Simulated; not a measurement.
`C[CH2][In]([OH])[Cl]` + H₂ → `[OH][InH][Cl]` + `CC` at 500 K and 1 bar (hydrogenolysis of the In–C bond).

Program: an electronic-structure code. Geometries: PBE0-D4/def2-TZVP. ΔE: electronic, gas phase. CCSD(T)/CBS is the MP2 limit (def2-TZVPP, def2-QZVPP) plus CCSD(T) − MP2 in def2-TZVPP, frozen cores. This one scheme is used for every species. Elements past krypton have def2 core potentials. For In outer-core shells are correlated without core-valence functions, which leaves a few kJ/mol of doubt a bond. One conformer a species, not always the lowest.

```json
{"species": "`C[CH2][In]([OH])[Cl]`", "CCSD(T)/CBS energy (Eh)": "-804.55778", "H − E (kJ/mol)": "259.4", "S (J/(mol·K))": "473.1"}
{"species": "H₂", "CCSD(T)/CBS energy (Eh)": "-1.17544", "H − E (kJ/mol)": "41.0", "S (J/(mol·K))": "145.5"}
{"species": "`[OH][InH][Cl]`", "CCSD(T)/CBS energy (Eh)": "-726.02900", "H − E (kJ/mol)": "85.2", "S (J/(mol·K))": "354.8"}
{"species": "`CC`", "CCSD(T)/CBS energy (Eh)": "-79.71954", "H − E (kJ/mol)": "220.5", "S (J/(mol·K))": "259.9"}
```

H − E and S are ideal-gas, rigid-rotor, harmonic terms from PBE0-D4/def2-TZVP, for one conformer and one mirror image of each species. The MP2-based limit puts H₂ 0.8 mEh under its directly extrapolated value; such offsets cancel only in part. 1 Eh = 2625.50 kJ/mol, R = 8.31446 J/(mol·K).

Question: By hand: ΔE, ΔH, ΔS and ΔG.

Answer: ΔE = (-726.02900) + (-79.71954) − (-804.55778) − (-1.17544) = -0.01532 Eh = -40.2 kJ/mol. Δ(H − E) = 85.2 + 220.5 − 259.4 − 41.0 = 5.3, so ΔH = -34.9 kJ/mol. ΔS = 354.8 + 259.9 − 473.1 − 145.5 = -3.9 J/(mol·K). ΔG = -34.9 − 500 × (-3.9)/1000 = -32.9 kJ/mol.

Question: By hand: the equilibrium constant, and the temperature at which ΔG would vanish if ΔH and ΔS stayed fixed.

Answer: log₁₀ K = −ΔG/(RT ln 10) = 3.4. ΔG = 0 at ΔH/ΔS = 8949 K, far beyond where these terms or the molecules hold.

The number of gas molecules stays the same, so ΔS is small and ΔH decides. A doubt of 5 kJ/mol in ΔE shifts log₁₀ K by 0.5 here. Other conformers and mirror images would add mixing entropy, several J/(mol·K) or more a flexible species. Modes under 60 cm⁻¹, often nearly free rotors, make the harmonic entropy too high. These are equilibria of isolated gas molecules and say nothing of rates. Largest T1 diagnostic: 0.015 (customary marks: 0.02 for closed shells, 0.045 for open ones).

Wall-clock times of runs on species here (2 to 11 atoms): PBE0-D4/def2-TZVPP single point (4 runs), 0.05 to 4.9 s each on 2 to 4 threads; PBE0-D4/def2-TZVP relaxation (4 runs), 0.15 s to 2.6 min each on 2 to 4 threads; CCSD(T)/def2-TZVPP single point (4 runs), 0.1 s to 4.9 min each on 2 to 4 threads; MP2/def2-QZVPP single point (2 runs), 8 to 25 s each on 2 to 4 threads; PBE0-D4/def2-TZVP vibrational analysis (4 runs), 0.15 s to 3.3 min each on 2 to 4 threads; CCSD(T)/def2-QZVPP single point (2 runs), 0.15 s to 4.8 min each on 2 threads. The processor was AMD EPYC 7B13 (where recorded). Some hosts were shared, and the program was a development build.
